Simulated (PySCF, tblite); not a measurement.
Isomers of C2H10N2OSi2, one GFN2-xTB conformer each. Single-point energies are computed at PBE0/pcSseg-1 (PySCF, gas phase, no added dispersion term), electronic only.

| SMILES | GFN2-xTB relative energy (kcal/mol) |
| --- | --- |
| CC(=O)N[SiH2][SiH2]N | 33.2 |
| C=C[Si](N)(N)O[SiH3] | 8.4 |
| C[Si@](N)([SiH3])NC=O | 46.2 |
| C[C@H]1[SiH2]O[Si]1(N)N | 10.0 |
| C[Si@@H]1NC[Si@H](O)N1 | 0.0 |
| N[SiH2]C(=O)NC[SiH3] | 52.2 |

Conformers: `[CH3:1][C:2](=[O:3])[NH:4][SiH2:5][SiH2:6][NH2:7]` with C1–C2–N4–Si5 180°, C2–N4–Si5–Si6 63°, N4–Si5–Si6–N7 -24°, Si5–Si6–N7–H -38° and -176°; `[CH2:1]=[CH:2][Si:3]([NH2:4])([NH2:5])[O:6][SiH3:7]` with C1–C2–Si3–N4 -24°, C2–Si3–N4–H 177° and -48°, C2–Si3–N5–H -71° and 151°, C2–Si3–O6–Si7 -38°; `[CH3:1][Si@:2]([NH2:3])([SiH3:4])[NH:5][CH:6]=[O:7]` with C1–Si2–N3–H 174° and -53°, C1–Si2–N5–C6 125°, Si2–N5–C6–O7 -1°; `[CH3:1][C@H:2]1[SiH2:3][O:4][Si:5]1([NH2:6])[NH2:7]` with O4–Si5–N6–H -80° and 54°, O4–Si5–N7–H 177° and -47°; `[CH3:1][Si@@H:2]1[NH:3][CH2:4][Si@H:5]([OH:6])[NH:7]1` with C4–Si5–O6–H -59°, C1–Si2–N3–C4 -144°, Si2–N3–C4–Si5 20°, N3–C4–Si5–O6 117°, C4–Si5–N7–Si2 -13°; `[NH2:1][SiH2:2][C:3](=[O:4])[NH:5][CH2:6][SiH3:7]` with H–N1–Si2–C3 168° and 20°, N1–Si2–C3–O4 -20°, Si2–C3–N5–C6 179°, C3–N5–C6–Si7 1°.

**Question.** What does PBE0/pcSseg-1 give for the same structures?

**Answer.** 
| SMILES | PBE0/pcSseg-1 E (Eh) | PBE0/pcSseg-1 (kcal/mol) | GFN2-xTB (kcal/mol) | point group |
| --- | --- | --- | --- | --- |
| C[C@H]1[SiH2]O[Si]1(N)N | -845.48723 | 0.0 | 10.0 | C1 |
| C[Si@@H]1NC[Si@H](O)N1 | -845.48094 | 4.0 | 0.0 | C1 |
| C=C[Si](N)(N)O[SiH3] | -845.46429 | 14.4 | 8.4 | C1 |
| C[Si@](N)([SiH3])NC=O | -845.41971 | 42.4 | 46.2 | C1 |
| CC(=O)N[SiH2][SiH2]N | -845.41107 | 47.8 | 33.2 | C1 |
| N[SiH2]C(=O)NC[SiH3] | -845.36813 | 74.7 | 52.2 | C1 |

GFN2-xTB puts C[Si@@H]1NC[Si@H](O)N1 lowest instead; measured from each level's own lowest isomer, the values differ by up to 22.5 kcal/mol (N[SiH2]C(=O)NC[SiH3]: 52.2 against 74.7). As drawn, the lowest has a four-membered ring and an Si–O bond, which the highest lacks; the highest has a C=O bond and a C(=O)–N unit, which the lowest lacks.

**Question.** Which frontier levels, dipoles and rotational constants go with these structures?

**Answer.** 
```json
{"SMILES": "C[C@H]1[SiH2]O[Si]1(N)N", "HOMO (eV, PBE0/pcSseg-1)": "-7.08", "LUMO (eV)": "0.41", "dipole (D)": "1.68", "A, B, C (MHz)": "2351, 1617, 1253"}
{"SMILES": "C[Si@@H]1NC[Si@H](O)N1", "HOMO (eV, PBE0/pcSseg-1)": "-6.52", "LUMO (eV)": "1.18", "dipole (D)": "1.64", "A, B, C (MHz)": "3463, 1205, 1037"}
{"SMILES": "C=C[Si](N)(N)O[SiH3]", "HOMO (eV, PBE0/pcSseg-1)": "-7.21", "LUMO (eV)": "-0.10", "dipole (D)": "1.12", "A, B, C (MHz)": "2437, 1105, 978.1"}
{"SMILES": "C[Si@](N)([SiH3])NC=O", "HOMO (eV, PBE0/pcSseg-1)": "-6.98", "LUMO (eV)": "0.17", "dipole (D)": "3.87", "A, B, C (MHz)": "2054, 1497, 1158"}
{"SMILES": "CC(=O)N[SiH2][SiH2]N", "HOMO (eV, PBE0/pcSseg-1)": "-7.03", "LUMO (eV)": "-0.29", "dipole (D)": "2.71", "A, B, C (MHz)": "2773, 1181, 929.9"}
{"SMILES": "N[SiH2]C(=O)NC[SiH3]", "HOMO (eV, PBE0/pcSseg-1)": "-7.16", "LUMO (eV)": "-0.32", "dipole (D)": "4.09", "A, B, C (MHz)": "4115, 947.3, 793.8"}
```

**Question.** What happens when harmonic zero-point energies from GFN2-xTB frequencies are added?

**Answer.** 
| SMILES | ZPE (kcal/mol) | electronic (kcal/mol) | with ZPE (kcal/mol) |
| --- | --- | --- | --- |
| C[C@H]1[SiH2]O[Si]1(N)N | 79.7 | 0.0 | 0.0 |
| C[Si@@H]1NC[Si@H](O)N1 | 79.6 | 4.0 | 3.8 |
| C=C[Si](N)(N)O[SiH3] | 75.9 | 14.4 | 10.5 |
| C[Si@](N)([SiH3])NC=O | 76.9 | 42.4 | 39.6 |
| CC(=O)N[SiH2][SiH2]N | 75.8 | 47.8 | 43.9 |
| N[SiH2]C(=O)NC[SiH3] | 74.7 | 74.7 | 69.7 |

The zero-point energies span 5.0 kcal/mol. The order is unchanged.

Wall times with 17 atoms in the input: PBE0/pcSseg-1 NMR shielding in PySCF (6 runs), 31 to 86 s each. They ran on one thread of various Arm Neoverse and Intel Xeon processors. The times give a sense of scale. The hosts were shared with other jobs, which can slow a run.
